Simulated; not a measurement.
Minus the highest occupied eigenvalue as an estimate of the ionisation energy, Li to Li2+. The LB94 potential has the -1/r tail that LDA and GGA lack but no energy functional. Method: Dirac Kohn-Sham, LB94 model potential, spin-unpolarised, spherical densities, finite nucleus; Fermi nuclear charge, rms radius 2.444 fm; computed with a radial shooting solver on a logarithmic mesh with Libxc functionals.

species  configuration   HOMO  -e(HOMO) (eV)  <r> (bohr)  IE, NIST (eV)    kind
Li            [He] 2s1  2s1/2          5.059        3.75          5.392    exp.
Li+               [He]  1s1/2         72.208       0.576         75.640  theory
Li2+               1s1  1s1/2         111.45       0.515         122.45  theory

Reference values: NIST Atomic Spectra Database (exp. = measured, semi-emp. = semi-empirical, theory = theoretical value adopted there). Spin polarisation and multiplet splitting are left out.

Beside tabulated values, note that spin-unpolarised runs miss the spin-polarisation part of the exchange energy of open shells.

Timing: 3 timed runs behind this needed 0.02 to 3.8 s of wall time each, on one thread (processor not recorded).
